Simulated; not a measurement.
Values are calculated unless marked as measured or tabulated.
Numerical settings for neutral rutherfordium, [Rn] 5f14 6d2 7s2. Code: a radial shooting solver on a logarithmic mesh with Libxc functionals. Model: non-relativistic Kohn-Sham, PBEsol, spin-polarised, spherical densities, point nucleus; open shells are filled with parallel spins first (spin-orbit coupling, left out, can overturn this in heavy ions); relativity is left out, which matters for an element this heavy. The defaults (mesh step 0.008 in ln r, mesh end at 40 bohr or more with all orbitals vanishing there, Anderson mixing 0.5 over 9 steps, residual threshold near 1e-9 with the energy settled to 1e-9 hartree or 1e-11 of itself, here a cap of 100 iterations) give E = -34335.671 hartree and 7s at -3.710 eV in 15 iterations. Run on one thread of a shared host, so times are rough (Arm Neoverse V2): 0.29 s of CPU time, 0.29 s wall, 15 iterations on 2728 mesh points. Changes against that run (0 stands for a change within the tolerance of the run):

\begin{tabular}{lrrrrr}
setting & iterations & converged & E (mhartree) & e(7s) (meV) & CPU (s) \\ \hline
mesh step in ln r 0.2 & 4 & no & diverged & - & 0.01 \\
mesh step in ln r 0.005 & 15 & yes & 0 & 0 & 0.45 \\
mesh step in ln r 0.012 & 15 & yes & 0 & 0 & 0.2 \\
mesh end (bohr) 12 & 15 & yes & +0.297 & +20.5 & 0.27 \\
mesh end (bohr) 1 & 13 & level above zero & +5.51e+05 & +2.08e+06 & 0.21 \\
residual threshold 0.01 & 8 & yes & 0 & -2.27 & 0.2 \\
residual threshold 0.1 & 8 & yes & 0 & -2.27 & 0.2 \\
mixing 0.2 & 19 & yes & 0 & 0 & 0.36 \\
linear mixing, mixing 1 & 100 & no & +8.5e+05 & +3.72e+03 & 7.4 \\
linear mixing, mixing 0.8 & 100 & no & +1.02e+05 & -1.11e+04 & 3.7 \\
mixing history 3 & 18 & yes & 0 & 0 & 0.31 \\
iteration cap 3 & 3 & no & +17.4 & +350 & 0.09 \\
\end{tabular}

Settled on a wrong energy, with an occupied level pushed above zero by the early mesh end: mesh end (bohr) 1 (+551 hartree). Apart from these: no run marked as converged misses the energy by more than 1 mhartree. A mesh that ends early acts as a hard wall.
